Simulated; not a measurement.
**From B to In: the atomisation energy (no zero-point term)**

One atom is swapped for its congeners: C2H3BF2 (vinyldifluoroborane) `C=CB(F)F`; C2H3AlF2 `C=[CH][Al]([F])[F]`; C2H3F2Ga `C=[CH][Ga]([F])[F]`; C2H3F2In `C=[CH][In]([F])[F]`. All are singlets with charge 0.

Shapes, held fixed at every level: PBE0-D4/def2-TZVP. Programs: an electronic-structure code. Values in eV.

| level | C2H3BF2 | C2H3AlF2 | C2H3F2Ga | C2H3F2In |
| --- | --- | --- | --- | --- |
| HF/def2-SVP | 29.14 | 26.53 | 23.94 | 21.84 |
| B3LYP-D4/def2-TZVPP | 37.51 | 34.94 | 32.14 | 30.41 |
| BHLYP-D4/def2-TZVPP | 36.31 | 33.81 | 31.00 | 29.19 |
| PBE0-D4/def2-TZVPP | 37.70 | 34.92 | 32.33 | 30.57 |
| wB97X-V/def2-TZVPP | 37.42 | 35.01 | 32.42 | 30.74 |
| CCSD/def2-TZVPP | 36.02 | 33.75 | 31.23 | 29.30 |
| CCSD(T)/def2-TZVPP | 36.59 | 34.29 | 31.80 | 29.91 |

At CCSD(T)/def2-TZVPP the atomisation energy falls at every step, from 36.59 to 29.91 eV. Every level shows the same order. For atoms past krypton def2 sets carry core potentials with scalar relativity. Relativity is left out for Ga unless named. Correlated rows may include outer-core shells of Ga, In, which these sets cover unevenly. Spin-orbit coupling, which grows down the group, is left out (summed over each molecule's free atoms 0.04, 0.05, 0.11, 0.22 eV).

Run times: 24 timed runs behind this (inputs of 8 atoms) took 1.3 to 84 s of wall time each (median 3.3 s), on 2 to 4 threads of Intel Xeon 6975P-C (where recorded). For example: PBE0-D4/def2-TZVPP single point (4 runs), 1.3 to 3 s each; CCSD(T)/def2-TZVPP single point (4 runs), 30 to 84 s each. This isn't a like-for-like benchmark. Some hosts were shared, and the program was a development build.
